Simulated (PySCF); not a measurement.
Choosing a molecule for a target property.

Each SMILES stands for a single optimised conformer of the isolated species, non-relativistic unless stated. Electronic properties by PySCF.

Dipoles, sizes and rotational constants follow the conformer. The torsions of the flexible species, by atom-mapped SMILES:
- `[CH3:1][N:2]([SiH3:3])[CH2:4][C:5]#[C:6][C:7]([F:8])([F:9])[F:10]`: C1–N2–C4–C5 70°
- `[CH3:1][CH2:2][CH2:3][S:4](=[O:5])(=[O:6])[C:7]([F:8])([F:9])[F:10]`: C1–C2–C3–S4 -66°, C2–C3–S4–O5 93°, C3–S4–C7–F8 60°
- `[SiH3:1][SiH2:2][NH:3][c:4]1[cH:5][cH:6][cH:7][cH:8][cH:9]1`: Si1–Si2–N3–C4 62°, Si2–N3–C4–C5 4°
- `[CH3:1][C:2]#[C:3][CH2:4][NH:5][SiH2:6][C:7]([F:8])([F:9])[F:10]`: C3–C4–N5–Si6 86°, C4–N5–Si6–C7 179°, N5–Si6–C7–F8 -73°

Question: Wanted: HOMO energy below -7.2 eV (PBE0/pcSseg-1) and dipole moment above 3.8 D (PBE0/pcSseg-1), at GFN2-xTB geometries. Which candidate meets both?
A. `CC#CCN[SiH2]C(F)(F)F`
B. `c1cc(c2ccccc2c1)C#N`
C. `CN([SiH3])CC#CC(F)(F)F`
D. `[SiH3][SiH2]Nc1ccccc1`
E. `O=S(=O)(CCC)C(F)(F)F`

Answer: E. Computed values:
| species | HOMO energy | dipole moment |
| --- | --- | --- |
| O=S(=O)(CCC)C(F)(F)F | -8.86 eV | 3.93 D |
| CC#CCN[SiH2]C(F)(F)F | -7.29 eV | 3.57 D |
| CN([SiH3])CC#CC(F)(F)F | -7.02 eV | 3.09 D |
| c1cc(c2ccccc2c1)C#N | -6.92 eV | 4.59 D |
| [SiH3][SiH2]Nc1ccccc1 | -5.99 eV | 1.08 D |

Run times: 5 timed runs behind this (PBE0/pcSseg-1 NMR shielding; inputs of 17 to 20 atoms) took 35 to 94 s of wall time each (median 41 s), on one thread of various AMD EPYC and Arm Neoverse processors (where recorded). Some hosts were shared, so the times are rough.
